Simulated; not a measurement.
`C[O][Zn][O][SiH3]` + `CBS` → `CBS[SiH3]` + `C[O][Zn][OH]`  (ligand exchange at the Si–O bond)

Program: an electronic-structure code. Geometries: PBE0-D4/def2-TZVP. ΔE: electronic, gas phase. CCSD(T)/CBS is the MP2 limit (def2-TZVPP, def2-QZVPP) plus CCSD(T) − MP2 in def2-TZVPP, frozen cores. Functionals use def2-TZVPP. Scalar relativity is left out up to krypton. One conformer a species, not always the lowest.

```json
{"level": "PBE-D4", "ΔE (kcal/mol)": "9.3"}
{"level": "PBE", "ΔE (kcal/mol)": "9.9"}
{"level": "BLYP", "ΔE (kcal/mol)": "13.5"}
{"level": "PBE0", "ΔE (kcal/mol)": "11.6"}
{"level": "r2SCANh", "ΔE (kcal/mol)": "13.1"}
{"level": "r2SCAN0", "ΔE (kcal/mol)": "13.7"}
{"level": "BHLYP", "ΔE (kcal/mol)": "16.9"}
{"level": "HF/def2-SVP", "ΔE (kcal/mol)": "21.4"}
```

Problem. What does CCSD(T)/CBS give? (Estimate.)

Solution. The program gave: +13.4 kcal/mol. The listed levels differ from it by -4.1, -3.5, 0.1, -1.8, -0.3, 0.3, 3.5, 8.0 kcal/mol.

Largest T1 diagnostic among the species: 0.017.

Leaving LDA and LC-ωPBE aside and taking each functional with its dispersion term where it has one, the values, not all of them listed here, spread over 7.2 kcal/mol, from revPBE-D4 to BHLYP-D4. At CCSD(T), def2-SVP lies +5.2 kcal/mol from the extrapolated value and def2-TZVPP +1.1 kcal/mol. The D4 term adds −0.9 kcal/mol with B3LYP and −0.5 kcal/mol with PBE0; it sums over pairs of atoms, weighted by their polarisabilities, and B3LYP, whose exchange is more repulsive, gets the larger term.

B3LYP here is the variant with VWN-RPA as its local correlation; programs differ in this.

Wall-clock times of runs on species here (8 to 11 atoms): revPBE-D4/def2-TZVPP single point (4 runs), 1.4 to 3.2 s each on 2 to 4 threads, plus one NVIDIA H100 GPU for one of the runs; CCSD(T)/def2-TZVPP single point (2 runs), 24 s to 7.6 min each on 2 threads. They ran on AMD EPYC 7R13 or Arm Neoverse V1 (where recorded). Some hosts and some GPUs were shared, and the program was a development build.
